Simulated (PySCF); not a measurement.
C₆H₈N₂. Atoms are numbered in the order given.

```xyz
16

N     -2.8166    -0.0836     0.0000
C     -1.4252    -0.0122     0.0000
C     -0.6953    -0.0063     1.1970
C      0.6953     0.0063     1.1970
C      1.4252     0.0122     0.0000
N      2.8166     0.0836     0.0000
C      0.6953     0.0063    -1.1970
C     -0.6953    -0.0063    -1.1970
H     -3.2565     0.2838    -0.8350
H     -3.2565     0.2838     0.8350
H     -1.2291    -0.0171     2.1518
H      1.2291     0.0171     2.1518
H      3.2565    -0.2838     0.8350
H      3.2565    -0.2838    -0.8350
H      1.2291     0.0171    -2.1518
H     -1.2291    -0.0171    -2.1518
```

The structure is a stationary point at PBE0-D3(BJ)/def2-SVP. Other conformers were not sampled.

These are HF/def2-TZVP in PySCF values and carry that method's errors.

ESP charges are fitted to the potential on shells at 1.4 to 2.0 van der Waals radii. Atomic charges (e):

```csv
atom,meta-Löwdin,IAO,Löwdin,ESP fit,Mulliken
N1,-0.49,-0.57,-0.09,-0.90,-0.52
C2,0.13,0.13,-0.24,0.48,0.29
C3,-0.14,-0.17,-0.13,-0.36,-0.23
C4,-0.14,-0.17,-0.13,-0.36,-0.23
C5,0.13,0.13,-0.24,0.48,0.29
N6,-0.49,-0.57,-0.09,-0.90,-0.52
C7,-0.14,-0.17,-0.13,-0.36,-0.23
C8,-0.14,-0.17,-0.13,-0.36,-0.23
H9,0.23,0.26,0.16,0.36,0.24
H10,0.23,0.26,0.16,0.36,0.24
H11,0.10,0.13,0.14,0.21,0.11
H12,0.10,0.13,0.14,0.21,0.11
H13,0.23,0.26,0.16,0.36,0.24
H14,0.23,0.26,0.16,0.36,0.24
H15,0.10,0.13,0.14,0.21,0.11
H16,0.10,0.13,0.14,0.21,0.11
```

Computed Mayer and Wiberg (Löwdin basis) orders of the bonds:
| bond | Mayer | Wiberg |
|---|---|---|
| N1–C2 | 1.01 | 1.49 |
| C2–C3 | 1.44 | 1.47 |
| C3–C4 | 1.51 | 1.60 |
| C4–C5 | 1.44 | 1.47 |
| C5–N6 | 1.01 | 1.49 |
| C5–C7 | 1.44 | 1.47 |
| C2–C8 | 1.44 | 1.47 |
| C7–C8 | 1.51 | 1.60 |
| N1–H9 | 0.93 | 0.94 |
| N1–H10 | 0.93 | 0.94 |
| C3–H11 | 0.97 | 0.83 |
| C4–H12 | 0.97 | 0.83 |
| N6–H13 | 0.93 | 0.94 |
| N6–H14 | 0.93 | 0.94 |
| C7–H15 | 0.97 | 0.83 |
| C8–H16 | 0.97 | 0.83 |
